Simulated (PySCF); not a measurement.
Compound: C4H7ClFSi2 (doublet state).
Cartesian coordinates in Å at the GFN2-xTB level; atoms count from 1:
```
atom  x, y, z in Å
C1     3.320    0.462    0.358
C2     1.945    0.152    0.048
C3     0.801   -0.086   -0.260
Si4   -0.974   -0.539   -0.503
F5    -0.982   -1.373   -1.905
Si6   -2.242   -1.714    0.971
C7    -1.878    1.091   -0.965
Cl8   -2.650    1.816    0.474
H9     3.750   -0.331    0.969
H10    3.372    1.403    0.907
H11    3.899    0.555   -0.560
H12   -2.625   -1.093    2.239
H13   -1.861   -3.101    1.259
H14   -1.207    1.846   -1.367
H15   -2.673    0.919   -1.688
```

The hyperfine couplings belong to this conformer and change with its torsions.

As a line formula: `C([Si@](C#CC)(F)[SiH2])Cl` [radical].

Method used: PySCF 2.14.0, UKS B3LYP, pcH-1 on C Cl F H Si, non-relativistic, mean-field spin-orbit, GIAO. Isolated species at its GFN2-xTB geometry (one conformer only). The geometry wasn't refined by DFT: couplings that depend on bond lengths, twists or pyramidal angles can differ widely from those at the functional's own minimum, by a factor of two or more for some ions and for spin on atoms past the first row. The SCF solution wasn't tested for stability.

(1) What is the g tensor, term by term?

(2) Average each term over the three axes. Which is largest in size?

(3) At 9.532 GHz, how far is the centre of the isotropic spectrum from where a free electron (g = 2.002319) resonates?

(4) In a frozen sample, at which fields do the three g values resonate at 9.5, 34, 94 and 263 GHz (hyperfine left aside), and which band first spreads them over more than twice a line width of 0.5 mT?

## Answers

(1) 
```csv
Δg (ppm),1,2,3
relativistic mass correction,-125,-125,-125
gauge correction,7,48,54
orbital Zeeman/spin–orbit,-130,2575,3124
total,-248,2498,3053
```

So g = 2.00207, 2.00482, 2.00537 and g_iso = 2.00409; the tensor is rhombic: the two nearest values differ by 17 % of g3 − g1. 

(2) The orbital-Zeeman/spin–orbit term 1856, the mass correction -125 and the gauge correction 36 ppm, for a total of 1768 ppm. The orbital-Zeeman/spin–orbit term is the largest in size. The mass correction is the same along every axis, so the anisotropy comes from the other two: their spans along these axes are 47 (gauge) and 3254 ppm (orbital Zeeman/spin–orbit).

(3) B = hν/(g μB) with μB/h = 13.99624 MHz/mT gives 340.13 mT for the free electron and 339.83 mT at g_iso, 0.30 mT lower.

(4) 
| band | GHz | B(g3) mT | B(g2) mT | B(g1) mT | spread mT |
| --- | --- | --- | --- | --- | --- |
| X | 9.5 | 338.47 | 338.56 | 339.03 | 0.56 |
| Q | 34.0 | 1211.36 | 1211.69 | 1213.35 | 2.00 |
| W | 94.0 | 3349.05 | 3349.97 | 3354.57 | 5.52 |
| J | 263.0 | 9370.21 | 9372.80 | 9385.66 | 15.45 |

The spread grows in proportion to the frequency. Q band is the first where it exceeds 1.0 mT.

The largest Mulliken spin population is on Si6 (+0.97). The angles at Si6 add up to 344.9°, so it is pyramidal.

The HOMO–LUMO gaps are 5.14 eV among the α and 4.22 eV among the β orbitals.

Run time: the PySCF run behind this (15 atoms in its input) took 2.4 min (wall time) on one thread of Arm Neoverse V1, with a peak memory of 1 GiB. The host was shared with other jobs, which can slow a run.
